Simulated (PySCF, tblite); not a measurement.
Isomers of C7H10F (doublet state), one GFN2-xTB conformer each. Single-point energies are computed at B3LYP/pcH-1 (PySCF, gas phase, no added dispersion term), electronic only. GFN2-xTB treats the open shell by occupation alone, and not every SCF solution was tested for stability.

Question: Rank them by B3LYP/pcH-1 energy, lowest first (kJ/mol).
A. `[CH:1]#[C:2][CH2:3][C@@H:4]([CH:5][CH3:6])[CH2:7][F:8]` (doublet state) with C2–C3–C4–C5 172°, C3–C4–C5–C6 -85°, C3–C4–C7–F8 -64°
B. `[CH2:1]=[C:2]1[CH:3][CH2:4][CH2:5][C@@H:6]([F:7])[CH2:8]1` (doublet state) with C1–C2–C3–C4 -179°, C2–C3–C4–C5 -15°, C3–C4–C5–C6 45°, C4–C5–C6–F7 174°
C. `[CH2:1]=[CH:2][C:3]([CH3:4])[C:5](=[CH2:6])[CH2:7][F:8]` (doublet state) with C1–C2–C3–C4 1°, C2–C3–C5–C6 0°, C3–C5–C7–F8 -178°
D. `[F:1][C@@H:2]1[CH2:3][C:4]2[CH2:5][CH2:6][C@H:7]2[CH2:8]1` (doublet state) with F1–C2–C3–C4 -151°, C2–C3–C4–C5 -89°, C3–C4–C5–C6 110°, C4–C5–C6–C7 7°

Answer: B (0.0), C (67.4), D (120.4), A (204.0).

GFN2-xTB itself gives, in the same order: 0.0, 105.2, 39.2, 225.5. Both levels put the same isomer lowest; measured from each level's own lowest isomer, the values differ by up to 81.2 kJ/mol (F[C@@H]1C[C]2CC[C@H]2C1: 39.2 against 120.4).

Question: What happens when harmonic zero-point energies from GFN2-xTB frequencies are added?

Answer: 
| SMILES | ZPE (kJ/mol) | electronic (kJ/mol) | with ZPE (kJ/mol) |
| --- | --- | --- | --- |
| C=C1[CH]CC[C@@H](F)C1 | 392.1 | 0.0 | 0.0 |
| C=C[C](C)C(=C)CF | 381.5 | 67.4 | 56.8 |
| F[C@@H]1C[C]2CC[C@H]2C1 | 398.3 | 120.4 | 126.6 |
| C#CC[C@@H]([CH]C)CF | 378.7 | 204.0 | 190.6 |

The zero-point energies span 19.6 kJ/mol. The order is unchanged.

Wall-clock times with 18 atoms in the input: PySCF (4 runs), 72 to 87 s each. They ran on one thread of Arm Neoverse V1 or Arm Neoverse V2. Each time covers all that its run computed. The hosts were shared, so the times are rough.
